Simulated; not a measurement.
Cu, charge +1, triplet (a state made from the parent by changing its charge; the spin is typed, not shown lowest).

The input:
Input:
```yaml
crystal:
  periodic: [false, false, false]
  atoms:
    - {symbol: Cu, position_ang: [0.00000000, 0.00000000, 0.00000000]}
basis:
  gaussian:
    orbitals: cc-pVDZ
hamiltonian:
  xc: cam_b3lyp
total_charge: 1
magnetization: {spin_polarized: true, initial_magnetization: 2}
```

**Question.** What does this run give for the total energy, number of basis functions, <S^2>?

**Answer.** 
total energy: -1640.2354 Eh
number of basis functions: 43
<S^2>: 2.000
